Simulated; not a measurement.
All-electron atom: the caesium ion Cs2+ in [Kr] 4d10 5s2 5p5 (the NIST ground configuration). Method: scalar-relativistic Kohn-Sham, MS2 meta-GGA, spin-polarised, spherical densities, finite nucleus; open shells are filled with parallel spins first (spin-orbit coupling, left out, can overturn this in heavy ions); meta-GGA in the generalised Kohn-Sham scheme; Fermi nuclear charge, rms radius 4.8041 fm; computed with a radial shooting solver on a logarithmic mesh with Libxc functionals.

Radial electron density D(r) = 4 pi r^2 rho(r):

```
   r/bohr * D(r) (the largest magnitude, 92.8, reaches the edge; | marks zero)
 0.001233 | *
 0.001436 | *
 0.001671 |  *
 0.001946 |   *
 0.002265 |    *
 0.002637 |      *
  0.00307 |       *
 0.003574 |         *
 0.004161 |            *
 0.004844 |               *
 0.005639 |                  *
 0.006564 |                      *
 0.007642 |                          *
 0.008897 |                              *
  0.01036 |                                  *
  0.01206 |                                     *
  0.01404 |                                        *
  0.01634 |                                         *
  0.01902 |                                          *
  0.02215 |                                         *
  0.02578 |                                       *
  0.03001 |                                     *
  0.03494 |                                    *
  0.04068 |                                     *
  0.04736 |                                        *
  0.05513 |                                             *
  0.06418 |                                                  *
  0.07471 |                                                      *
  0.08698 |                                                      *
   0.1013 |                                                  *
   0.1179 |                                            *
   0.1372 |                                        *
   0.1598 |                                       *
    0.186 |                                          *
   0.2165 |                                              *
   0.2521 |                                             *
   0.2934 |                                      *
   0.3416 |                            *
   0.3977 |                   *
    0.463 |               *
    0.539 |                *
   0.6275 |                  *
   0.7305 |                 *
   0.8504 |             *
     0.99 |         *
    1.152 |     *
    1.342 |   *
    1.562 |   *
    1.818 |  *
    2.117 | *
    2.464 |*
    2.869 |*
     3.34 *
    3.888 *
    4.526 *
    5.269 *
    6.134 *
```

D(r) has 4 maxima, at r = 0.0183, 0.0809, 0.231, 0.653 bohr, and minima at 0.0352, 0.151, 0.478 bohr, inside which lie 1.96, 11.14, 28.99 electrons.

Run time: the run behind this needed 0.19 s on one thread of Arm Neoverse V2. The host was shared, so the time is rough.
